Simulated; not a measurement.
`C#CC[CH2][GeH3]` + `C1=CN1` → `[GeH3][N]1C=C1` + `C#CCC`  (ligand exchange at a Ge–C bond)

Program: an electronic-structure code. Geometries: PBE0-D4/def2-TZVP. ΔE: electronic, gas phase. CBS: MP2 limit from def2 TZ/QZ plus the TZ coupled-cluster correction, frozen cores. DFT in def2-TZVPP. B3LYP here is the variant with VWN-RPA as its local correlation; programs differ in this. For Ge outer-core shells are correlated without core-valence functions, which leaves a few kJ/mol of doubt a bond. Scalar relativity is left out up to krypton. One conformer a species, not always the lowest.

```json
{"level": "PBE-D4", "ΔE (kcal/mol)": "-1.7", "difference from CCSD(T)/CBS": "-0.9"}
{"level": "r2SCAN-D4", "ΔE (kcal/mol)": "-2.0", "difference from CCSD(T)/CBS": "-1.2"}
{"level": "PBE0-D4", "ΔE (kcal/mol)": "-0.9", "difference from CCSD(T)/CBS": "-0.1"}
{"level": "B3LYP-D4", "ΔE (kcal/mol)": "-2.5", "difference from CCSD(T)/CBS": "-1.7"}
{"level": "ωB97X-V", "ΔE (kcal/mol)": "-1.2", "difference from CCSD(T)/CBS": "-0.4"}
{"level": "ωB97M-V", "ΔE (kcal/mol)": "-1.0", "difference from CCSD(T)/CBS": "-0.2"}
{"level": "B2PLYP", "ΔE (kcal/mol)": "-2.3", "difference from CCSD(T)/CBS": "-1.5"}
{"level": "PBE", "ΔE (kcal/mol)": "-1.7", "difference from CCSD(T)/CBS": "-0.9"}
{"level": "r2SCAN", "ΔE (kcal/mol)": "-2.0", "difference from CCSD(T)/CBS": "-1.2"}
{"level": "PBE0", "ΔE (kcal/mol)": "-0.9", "difference from CCSD(T)/CBS": "-0.1"}
{"level": "B3LYP", "ΔE (kcal/mol)": "-2.5", "difference from CCSD(T)/CBS": "-1.7"}
{"level": "HF/def2-TZVPP", "ΔE (kcal/mol)": "-2.2", "difference from CCSD(T)/CBS": "-1.4"}
{"level": "MP2/def2-TZVPP", "ΔE (kcal/mol)": "-1.5", "difference from CCSD(T)/CBS": "-0.7"}
{"level": "SCS-MP2/def2-TZVPP", "ΔE (kcal/mol)": "-1.8", "difference from CCSD(T)/CBS": "-1.0"}
{"level": "CCSD/def2-TZVPP", "ΔE (kcal/mol)": "-0.6", "difference from CCSD(T)/CBS": "0.2"}
{"level": "CCSD(T)/def2-TZVPP", "ΔE (kcal/mol)": "-0.9", "difference from CCSD(T)/CBS": "-0.1"}
{"level": "HF/def2-QZVPP", "ΔE (kcal/mol)": "-2.5", "difference from CCSD(T)/CBS": "-1.7"}
{"level": "MP2/def2-QZVPP", "ΔE (kcal/mol)": "-1.6", "difference from CCSD(T)/CBS": "-0.8"}
{"level": "SCS-MP2/def2-QZVPP", "ΔE (kcal/mol)": "-1.9", "difference from CCSD(T)/CBS": "-1.1"}
{"level": "HF/CBS(def2)", "ΔE (kcal/mol)": "-2.5", "difference from CCSD(T)/CBS": "-1.7"}
{"level": "MP2/CBS(def2)", "ΔE (kcal/mol)": "-1.5", "difference from CCSD(T)/CBS": "-0.7"}
{"level": "CCSD/CBS(def2)", "ΔE (kcal/mol)": "-0.6", "difference from CCSD(T)/CBS": "0.2"}
{"level": "CCSD(T)/CBS", "ΔE (kcal/mol)": "-0.8", "difference from CCSD(T)/CBS": "0"}
```

Largest T1 diagnostic among the species: 0.013.

In def2-TZVPP, CCSD(T) changes the Hartree–Fock value by +1.4 kcal/mol (the triples alone add −0.3 kcal/mol) and MP2 changes it by +0.7 kcal/mol. From PBE to PBE0 (25 % exact exchange), in def2-TZVPP and without D4, ΔE moves by +0.8 kcal/mol.

CCSD(T)/CBS has its own doubt, a few kJ/mol and more with outer-core shells, so smaller differences from it don't rank the levels.

Wall times of runs on species here (6 to 13 atoms): PBE0-D4/def2-TZVPP single point (4 runs), 0.85 to 3.1 s each on 2 to 4 threads, plus one NVIDIA H100 GPU for one of the runs; B3LYP-D4/def2-TZVPP single point (4 runs), 1.1 to 4.8 s each on 2 to 4 threads, plus one NVIDIA H100 GPU for one of the runs; wB97X-V/def2-TZVPP single point (4 runs), 2.7 to 9 s each on 2 to 4 threads, plus one NVIDIA H100 GPU for one of the runs; B97M-V/def2-TZVPP single point (3 runs), 3.1 to 9.5 s each on 2 to 4 threads; PBE0-D4/def2-TZVP relaxation (4 runs), 6 to 22 s each on 2 to 4 threads, plus one NVIDIA H100 GPU for one of the runs; PBE0-D4/def2-TZVP vibrational analysis (3 runs), 23 s to 2.4 min each on 2 to 4 threads. They ran on various AMD EPYC and Arm Neoverse processors. The hosts and some GPUs were shared, so the times are rough. The program was a development build.
